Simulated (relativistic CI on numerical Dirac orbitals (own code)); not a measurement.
# Line list: Electric-dipole lines, Cf37+

These numbers are calculated, not measured: Dirac-Coulomb-Breit CI, separate exchange-only KLI orbitals for each configuration, model QED (radiative potential, 1s self-energy scaled to tabulated hydrogen-like ionisation energies), unscaled Slater integrals (own radial code, finite nucleus).

Configuration list (outside the closed core [Kr]): 4d10 4f14 5s, 4d10 4f14 5p, 4d10 4f14 5d, 4d10 4f13 5s2, 4d10 4f14 5f, 4d10 4f13 5s 5p, 4d10 4f14 5g, 4d10 4f13 5s 5d, 4d10 4f14 6s, 4d9 4f14 5s2, 4d10 4f14 6p, 4d10 4f13 5s 5f, 4d10 4f14 6d, 4d9 4f14 5s 5p, 4d10 4f13 5s 6s, 4d10 4f14 6f, 4d10 4f14 7s, 4d10 4f13 5s 5g. Double excitations out of closed p, d and f shells are left out; levels of such configurations are missing from the list, as are those of other unlisted configurations, and high levels can miss mixing partners.

| λ vac (Å) | Lower | Upper | A (s⁻¹) | E lower (eV) | E upper (eV) |
| --- | --- | --- | --- | --- | --- |
| 13.673 | 4d10 4f14 5s 2S_1/2 [1] | 4d10 4f13 5s 5g 2P°_3/2 [220] | 1.21e+14 | 0.000 | 906.777 |
| 13.678 | 4d10 4f14 5s 2S_1/2 [1] | 4d10 4f13 5s 5g 2P°_1/2 [219] | 1.22e+14 | 0.000 | 906.426 |
| 27.258 | 4d10 4f13 5s2 2F°_5/2 [5] | 4d9 4f14 5s2 2D_3/2 [79] | 5.38e+12 | 244.261 | 699.123 |
| 30.272 | 4d10 4f13 5s2 2F°_7/2 [4] | 4d9 4f14 5s2 2D_5/2 [75] | 4.00e+12 | 227.293 | 636.854 |
| 30.328 | 4d10 4f13 5s 5p 2G_7/2 [7] | 4d9 4f14 5s 5p 2F°_5/2 [82] | 3.54e+12 | 304.883 | 713.698 |
| 30.349 | 4d10 4f13 5s 5p 4D_7/2 [6] | 4d9 4f14 5s 5p 4P°_5/2 [80] | 3.97e+12 | 298.754 | 707.284 |
| 30.366 | 4d10 4f13 5s 5p 2G_9/2 [8] | 4d9 4f14 5s 5p 2F°_7/2 [81] | 3.60e+12 | 304.918 | 713.223 |
| 50.252 | 4d10 4f13 5s 5p 4D_7/2 [6] | 4d10 4f13 5s 5d 4F°_7/2 [37] | 1.04e+12 | 298.754 | 545.479 |
| 50.480 | 4d10 4f13 5s 5p 4D_7/2 [6] | 4d10 4f13 5s 5d 2H°_9/2 [35] | 8.81e+11 | 298.754 | 544.365 |
| 50.715 | 4d10 4f13 5s 5p 4G_5/2 [10] | 4d10 4f13 5s 5d 4H°_7/2 [42] | 1.20e+12 | 315.955 | 560.427 |
| 50.918 | 4d10 4f13 5s 5p 2G_7/2 [7] | 4d10 4f13 5s 5d 4G°_9/2 [40] | 7.26e+11 | 304.883 | 548.382 |
| 51.379 | 4d10 4f13 5s 5p 2G_7/2 [12] | 4d10 4f13 5s 5d 2H°_9/2 [47] | 1.46e+12 | 322.108 | 563.422 |
| 51.419 | 4d10 4f13 5s 5p 2G_9/2 [8] | 4d10 4f13 5s 5d 4H°_11/2 [38] | 1.50e+12 | 304.918 | 546.042 |
| 52.043 | 4d10 4f14 5p 2P°_1/2 [2] | 4d10 4f14 5d 2D_3/2 [11] | 1.33e+12 | 81.111 | 319.345 |
| 61.551 | 4d10 4f13 5s2 2F°_7/2 [4] | 4d10 4f13 5s 5p 2F_7/2 [24] | 1.26e+12 | 227.293 | 428.728 |
| 61.583 | 4d10 4f13 5s2 2F°_5/2 [5] | 4d10 4f13 5s 5p 2F_5/2 [31] | 1.27e+12 | 244.261 | 445.589 |
| 62.235 | 4d10 4f13 5s2 2F°_5/2 [5] | 4d10 4f13 5s 5p 2G_7/2 [30] | 1.19e+12 | 244.261 | 443.479 |
| 62.355 | 4d10 4f13 5s2 2F°_7/2 [4] | 4d10 4f13 5s 5p 2G_9/2 [22] | 1.17e+12 | 227.293 | 426.129 |
| 62.556 | 4d10 4f13 5s2 2F°_7/2 [4] | 4d10 4f13 5s 5p 2D_5/2 [21] | 1.10e+12 | 227.293 | 425.490 |
| 62.700 | 4d10 4f13 5s2 2F°_5/2 [5] | 4d10 4f13 5s 5p 2D_3/2 [29] | 1.12e+12 | 244.261 | 442.003 |
| 63.921 | 4d10 4f14 5s 2S_1/2 [1] | 4d10 4f14 5p 2P°_3/2 [3] | 7.38e+11 | 0.000 | 193.964 |
| 71.154 | 4d10 4f14 5d 2D_3/2 [11] | 4d10 4f14 5f 2F°_5/2 [32] | 7.72e+11 | 319.345 | 493.593 |
| 71.290 | 4d10 4f13 5s 5d 4H°_11/2 [38] | 4d10 4f13 5s 5f 4I_13/2 [88] | 8.27e+11 | 546.042 | 719.958 |
| 77.541 | 4d10 4f13 5s 5d 4H°_13/2 [48] | 4d10 4f13 5s 5f 4I_15/2 [96] | 7.28e+11 | 563.656 | 723.551 |
| 78.276 | 4d10 4f14 5d 2D_5/2 [15] | 4d10 4f14 5f 2F°_7/2 [33] | 7.19e+11 | 340.585 | 498.978 |
| 81.752 | 4d10 4f13 5s 5p 4F_9/2 [20] | 4d10 4f13 5s 5d 4G°_11/2 [53] | 4.33e+11 | 415.425 | 567.084 |
| 81.852 | 4d10 4f13 5s 5p 4G_11/2 [16] | 4d10 4f13 5s 5d 4H°_13/2 [48] | 5.41e+11 | 412.183 | 563.656 |
| 81.901 | 4d10 4f13 5s 5p 2G_9/2 [26] | 4d10 4f13 5s 5d 2H°_11/2 [65] | 5.34e+11 | 430.806 | 582.189 |
| 84.561 | 4d10 4f14 5p 2P°_3/2 [3] | 4d10 4f14 5d 2D_5/2 [15] | 4.96e+11 | 193.964 | 340.585 |
| 86.170 | 4d10 4f13 5s 5p 2G_9/2 [22] | 4d10 4f13 5s 5d 2H°_11/2 [58] | 4.17e+11 | 426.129 | 570.012 |

Terms are leading LS components. Brackets give the number of a level in order of energy, since labels repeat. The list gives strong lines, with weight on those to low levels, without lines whose two gauges differ by over a factor of 2.5. Levels whose partners in the same complex of configurations lie outside the list can be far off, and so can their lines. Rates are taken at the computed energies, electric ones in the length gauge.

At this charge energies of transitions that change n are usually good to better than 1 %, and those within a shell (Δn = 0) to a few per cent.

LS names give the leading component of a level, which can be under half, so a name can repeat, a term be missing and a line seem to break the LS rules.

The calculation behind this took 0.87 s on one thread of AMD EPYC 9R45 (Zen 5). The host was shared with other jobs, which can slow a run.
